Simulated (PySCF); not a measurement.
## MN15 on Rn⁺ (radon, charge +1)

Configuration: [Xe] 4f14 5d10 6s2 6p5, 2P determinant. Calculation: PySCF 2.14, in aug-cc-pVDZ-PP with ECP60MDF; scalar relativity through the core potential.

| Property | Result |
| --- | --- |
| Total energy | -287.6571 hartree |
| One-electron energy | -490.8502 hartree |
| Hartree (Coulomb) energy | 222.9441 hartree |
| Exchange-correlation energy | -19.7509 hartree |
| ⟨S²⟩ | 0.7511 |
| ⟨L²⟩ | 2.005 |
| Sum of ⟨r⟩ | 33.28 bohr |
| Sum of ⟨r²⟩ | 58.65 bohr² |
| Traceless quadrupole moment −½Σ⟨3z² − r²⟩ along its main axis | 2.52 e·bohr² |
| Time after the integrals | 1.6 s of wall time on 1 thread of Neoverse-N1 (shared host) |

```json
{"shell": "5s β", "electrons": "1", "mean orbital energy (hartree)": "-7.64448", "spread (hartree)": "0", "rms radius, mean of both spins (bohr)": "0.828"}
{"shell": "5s α", "electrons": "1", "mean orbital energy (hartree)": "-7.64346", "spread (hartree)": "0", "rms radius, mean of both spins (bohr)": "0.828"}
{"shell": "5p α", "electrons": "3", "mean orbital energy (hartree)": "-5.10345", "spread (hartree)": "0.02811", "rms radius, mean of both spins (bohr)": "0.938"}
{"shell": "5p β", "electrons": "3", "mean orbital energy (hartree)": "-5.10119", "spread (hartree)": "0.02630", "rms radius, mean of both spins (bohr)": "0.938"}
{"shell": "5d α", "electrons": "5", "mean orbital energy (hartree)": "-2.11610", "spread (hartree)": "0.03439", "rms radius, mean of both spins (bohr)": "1.16"}
{"shell": "5d β", "electrons": "5", "mean orbital energy (hartree)": "-2.11016", "spread (hartree)": "0.02440", "rms radius, mean of both spins (bohr)": "1.16"}
{"shell": "6s α", "electrons": "1", "mean orbital energy (hartree)": "-1.27681", "spread (hartree)": "0", "rms radius, mean of both spins (bohr)": "1.94"}
{"shell": "6s β", "electrons": "1", "mean orbital energy (hartree)": "-1.23472", "spread (hartree)": "0", "rms radius, mean of both spins (bohr)": "1.94"}
{"shell": "6p α", "electrons": "3", "mean orbital energy (hartree)": "-0.67188", "spread (hartree)": "0.04993", "rms radius, mean of both spins (bohr)": "2.49"}
{"shell": "6p β", "electrons": "2", "mean orbital energy (hartree)": "-0.64009", "spread (hartree)": "0", "rms radius, mean of both spins (bohr)": "2.49"}
```

Energies and moments cover only the electrons outside the core potential. Spin-orbit coupling, absent here, splits the open shell strongly.
